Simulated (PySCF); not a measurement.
# Identify the compound

The spectra below were simulated for a compound C₇H₈O₂S.

$^{1}$H NMR (400 MHz, computed): δ 7.76 (d, 2H), 7.34 (m, 1H), 7.33 (m, 2H), 2.60 (s, 3H).

$^{13}$C{$^{1}$H} NMR (computed): δ 139.2 (C), 127.0 (CH), 124.0 (CH, 2C), 122.1 (CH, 2C), 49.1 (CH3).

- PBE0-D3(BJ)/def2-SVP structure
- KT2/pcSseg-1 with gauge-including orbitals
- run in PySCF 2.14.0 with density-fitted response routines
- rapidly exchanging positions averaged, no solvent, one conformer, non-relativistic

Shifts are taken against calculated references (same method and geometry level): $^{1}$H (31.18 ppm), $^{13}$C (183.22 ppm) against TMS.

Task: Deduce the structure.

Result: 
- Rings plus π bonds: 4.
- 5 carbon signals for 7 carbons: some carbons are equivalent by symmetry or fast rotation.
- Carbon types of the structure: 1 × C, 5 × CH, 1 × CH3, which accounts for all hydrogens.
- δC 139.2: aromatic carbon bearing sulfur.
- δC 127.0, 124.0, 122.1: aromatic CH.
- δC 49.1: methyl carbon bonded to S.
- δH 7.76, 7.34, 7.33: hydrogen on an aromatic CH; aromatic region.
- δH 2.60: hydrogen on a methyl carbon bonded to S.

These data were computed for SMILES S(C)(=O)(=O)c1ccccc1.

The shifts were computed for this structure.

Shifts are as computed. Against solution values, carbons near 30 ppm lie about +2 ppm off and those near 130 ppm about -5 ppm. Of 1211 compounds with measured shifts, 218 miss one by over three times the rms of a fit or turn the order of signals round; such compounds aren't used in these exercises. Multiplicities follow the n + 1 count of equivalent neighbours, as no J values were calculated; m marks all less simple cases, F and P coupling included.

Timing: the KT2/pcSseg-1 NMR shielding run behind this (18 atoms in its input) took 54 s on one thread (processor not recorded).
